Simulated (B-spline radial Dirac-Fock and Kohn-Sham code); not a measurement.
Electron momentum distribution of Pu⁸⁶⁺: Compton profiles

System: Pu⁸⁶⁺ in the configuration [He] 2s2 2p4.

These are calculated numbers from a radial finite-basis atomic code; the model is the impulse approximation on configuration-average Dirac-Fock orbitals. pz is in atomic units of momentum; subshell profiles are per electron, for a selection of subshells; open shells are spread over both j values by their weights.

| pz | J total | J 1s1/2 | J 2s1/2 | J 2p1/2 | J 2p3/2 |
| --- | --- | --- | --- | --- | --- |
| 0 | 0.1187 | 0.00716 | 0.0251 | 0.0120 | 0.0143 |
| 1.9 | 0.1182 | 0.00715 | 0.0248 | 0.0120 | 0.0143 |
| 2.8 | 0.1176 | 0.00714 | 0.0245 | 0.0120 | 0.0143 |
| 4.1 | 0.1164 | 0.00713 | 0.0240 | 0.0120 | 0.0143 |
| 5.9 | 0.1141 | 0.00710 | 0.0229 | 0.0120 | 0.0143 |
| 8.5 | 0.1093 | 0.00703 | 0.0207 | 0.0120 | 0.0142 |
| 12 | 0.1009 | 0.00690 | 0.0173 | 0.0118 | 0.0138 |
| 18 | 0.08322 | 0.00660 | 0.0110 | 0.0110 | 0.0125 |
| 26 | 0.05936 | 0.00607 | 0.00489 | 0.00913 | 0.00948 |
| 37 | 0.03519 | 0.00519 | 0.00136 | 0.00600 | 0.00529 |
| 54 | 0.01689 | 0.00380 | 0.000630 | 0.00258 | 0.00172 |
| 79 | 0.007335 | 0.00221 | 0.000541 | 0.000717 | 0.000326 |
| 110 | 0.003188 | 0.00111 | 0.000293 | 0.000182 | 5.48e-05 |

J(0) = 0.1187. The 2s1/2 subshell gives the largest part, 42 %.

Mean momentum ⟨p⟩ by subshell (a.u.): 1s1/2 116, 2s1/2 42.4, 2p1/2 54.6, 2p3/2 43.6.
